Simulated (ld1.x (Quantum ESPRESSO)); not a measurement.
## Configuration tests for ytterbium (Yb) (TM)

```
Element                 : ytterbium
Generator               : ld1.x (Quantum ESPRESSO) 7.5
Type                    : norm-conserving Troullier–Martins (Kleinman–Bylander form)
Functional              : PBEsol
Relativity              : scalar-relativistic
Frozen core             : [Kr] 4d10 5s2
Valence charge          : 22
Reference configuration : 4f14 5p6 5d0 6s2 6p0
Partial waves           : 6s (bound): rc 2.60 bohr; 5d (bound, empty): rc 3.20 bohr; 4f (bound): rc 0.58 bohr; 5p (bound): rc 1.40 bohr
Local potential         : the p channel
Core correction         : Bessel-smoothed model core inside 0.55 bohr
```

Energies are relative to the spin-unpolarised reference configuration 4f14 5p6 5d0 6s2 6p0; without spin polarisation the order of configurations can differ from experiment. Not all tests gave a result: 4 of 7 tests not solved or not reliable. Left out of the table: 4f14 5p6 5d0 6s1 6p0 (solver errors, printed error -2.9 eV); 4f14 5p5 5d0 6s2 6p0 (solver errors, printed error -5046 eV); 4f13 5p6 5d0 6s2 6p0 (solver errors, printed error -4965 eV); 4f14 5p6 5d0 6s1 6p1 (solver errors, printed error -5344 eV).

| valence configuration | charge | ΔE all-electron (eV) | error AE − PS (meV) |
| --- | --- | --- | --- |
| 4f14 5p6 5d0 6s0 6p0 | +2 | 18.670 | -23 |
| 4f13 5p6 5d0 6s0 6p0 | +3 | 45.297 | -48 |
| 4f14 5p6 5d0 6s0 6p1 | +1 | 10.323 | -8.2 |

Levels in the configuration 4f13 5p6 5d0 6s0 6p0:

| level | all-electron (eV) | pseudo (eV) |
| --- | --- | --- |
| 4f | -36.046 | -36.512 |
| 5p | -57.153 | -57.072 |

These tests converged, but a pseudo level misses the all-electron one widely, so the file describes the atom poorly there or has found another state: 4f14 5p6 5d0 6s0 6p0: empty 6s by 3.2 eV.

A Bessel basis up to 400 Ry misses an occupied level by 0.32 Ry, so cutoffs were not judged. Note: ghost state, extra bound levels that the all-electron valence spectrum of the same l lacks: s at -3.7 eV (other channels not judged).

Cost: the calculation behind this took 3.6 s of wall time on one thread (processor not recorded).
